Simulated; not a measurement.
The same ligand exchange along the group B, Al, Ga, In.

Isolated molecules relaxed with PBE0-D4/def2-TZVP; ΔE leaves out vibrations. CBS: MP2 limit from def2 TZ/QZ plus the TZ coupled-cluster correction, frozen cores. This one scheme is used for every species. DFT in def2-TZVPP. Elements past krypton have def2 core potentials. For Ga, In outer-core shells are correlated without core-valence functions, which leaves a few kJ/mol of doubt a bond. Scalar relativity is left out up to krypton. One conformer a species, not always the lowest.

```tsv
reaction	CCSD(T)/CBS(def2) (kJ/mol)
`CB(C)F` + NH₃ → `CB(C)N` + H–F	19
`[CH3][Al]([CH3])[F]` + NH₃ → `[CH3][Al]([CH3])[NH2]` + H–F	?
`[CH3][Ga]([CH3])[F]` + NH₃ → `[CH3][Ga]([CH3])[NH2]` + H–F	53
`[CH3][In]([CH3])[F]` + NH₃ → `[CH3][In]([CH3])[NH2]` + H–F	67
```

(1) Fill in the missing values. (An estimate is asked.)

Largest T1 diagnostic: 0.014, for `[CH3][In]([CH3])[F]`.

Answers

(1) The program gave: `[CH3][Al]([CH3])[F]` + NH₃ → `[CH3][Al]([CH3])[NH2]` + H–F: +98.0 kJ/mol.

Wall times of runs on species here: PBE0-D4/def2-TZVP vibrational analysis (10 runs), 1.2 s to 3.2 min each. They ran on 2 to 4 threads of various AMD EPYC and Arm Neoverse processors (where recorded). Some shared hosts; development build.
